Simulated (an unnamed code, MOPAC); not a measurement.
TeSi28H36 (central Si replaced), neutral singlet in the gas phase. In the def2 sets core potentials replace the inner electrons of Te. The geometry has C3v symmetry (within 0.05 Å) and had no frequency check at the DFT level, so a distortion to lower symmetry isn't ruled out.

Z-matrix (Å, degrees):
```
Te
Si 1 2.6190
Si 2 2.3522 1 114.72
H 3 1.5126 2 104.93 1 -179.99
Si 2 2.3531 3 113.53 4 -63.68
H 5 1.5126 2 104.52 3 63.90
Si 2 2.3531 3 113.54 4 63.72
H 7 1.5126 2 104.53 3 -63.87
Si 3 2.3554 4 109.86 2 123.03
H 9 1.5022 3 112.91 4 -49.28
H 9 1.5103 10 108.57 3 -118.40
Si 9 2.3554 10 112.92 11 -118.41
H 12 1.5126 9 109.86 10 49.28
Si 12 2.3521 13 104.93 9 123.05
Si 14 2.3531 12 113.54 13 63.75
H 15 1.5126 14 104.54 12 -63.88
Si 14 2.3531 12 113.56 13 -63.70
H 17 1.5126 14 104.56 12 63.92
Si 12 2.3555 13 109.87 14 123.11
H 19 1.5022 12 112.94 13 -49.18
H 19 1.5103 20 108.56 12 -118.38
Si 19 2.3555 20 112.96 21 -118.39
H 22 1.5126 19 109.87 20 49.19
Si 22 2.3521 23 104.95 19 123.14
Si 24 2.3530 22 113.57 23 63.75
H 25 1.5127 24 104.58 22 -63.91
Si 24 2.3530 22 113.56 23 -63.73
H 27 1.5126 24 104.56 22 63.93
Si 22 2.3554 23 109.86 24 123.04
H 29 1.5022 22 112.95 23 -49.23
H 29 1.5103 30 108.56 3 118.37
Si 27 2.3567 28 110.11 24 121.13
H 32 1.5042 27 113.30 28 -49.94
H 32 1.5098 33 108.10 20 179.89
Si 5 2.3568 6 110.14 2 121.14
H 35 1.5042 5 113.29 6 -49.81
H 35 1.5098 36 108.10 30 179.86
Si 17 2.3569 18 110.11 14 121.19
H 38 1.5043 17 113.31 18 -49.85
H 38 1.5098 39 108.10 10 179.90
Si 5 2.3616 6 111.18 2 -123.43
H 41 1.5045 5 109.54 6 44.56
H 41 1.5134 42 106.97 5 110.49
Si 27 2.3616 28 111.17 24 -123.51
H 44 1.5045 27 109.54 28 44.51
H 44 1.5134 45 106.97 27 110.45
Si 25 2.3616 26 111.13 24 123.37
H 47 1.5045 25 109.51 26 -44.76
H 47 1.5134 48 106.97 45 -178.83
Si 15 2.3616 16 111.18 14 123.45
H 50 1.5045 15 109.56 16 -44.45
H 50 1.5134 51 106.96 15 -110.49
Si 7 2.3617 8 111.16 2 123.42
H 53 1.5046 7 109.57 8 -44.57
H 53 1.5134 54 106.95 42 -178.73
Si 17 2.3617 18 111.14 14 -123.42
H 56 1.5046 17 109.55 18 44.74
H 56 1.5134 57 106.95 51 178.57
Si 56 2.3707 57 113.66 51 -64.50
H 59 1.5213 56 96.27 57 -74.63
Si 41 2.3707 42 113.70 54 -64.33
H 61 1.5212 41 96.22 42 -74.58
Si 44 2.3708 45 113.71 48 -64.41
H 63 1.5212 44 96.21 45 -74.44
Si 59 2.3804 60 103.26 53 130.00
```
Charge 0, spin multiplicity 1.

All levels are single points at this geometry (PBE-D3(BJ)/def2-SVP); Pople sets use spherical d functions. Orbital energies aren't observables, and empty levels follow the basis.

B3LYP-D3(BJ)/def2-SVP in the unnamed code gives HOMO (eV) = -4.60.

Question: Estimate the HOMO (eV) from each of these levels: CAM-B3LYP-D3(BJ)/def2-SVP in the unnamed code; PBE-D3(BJ)/def2-SVP in the unnamed code; AM1 in MOPAC; PM3 in MOPAC; PM6 in MOPAC; PM7 in MOPAC.

Answer: 
```csv
level,HOMO (eV)
CAM-B3LYP-D3(BJ)/def2-SVP in the unnamed code,-5.55
PBE-D3(BJ)/def2-SVP in the unnamed code,-4.24
AM1 in MOPAC,-6.37
PM3 in MOPAC,-7.24
PM6 in MOPAC,-6.60
PM7 in MOPAC,-7.12
```
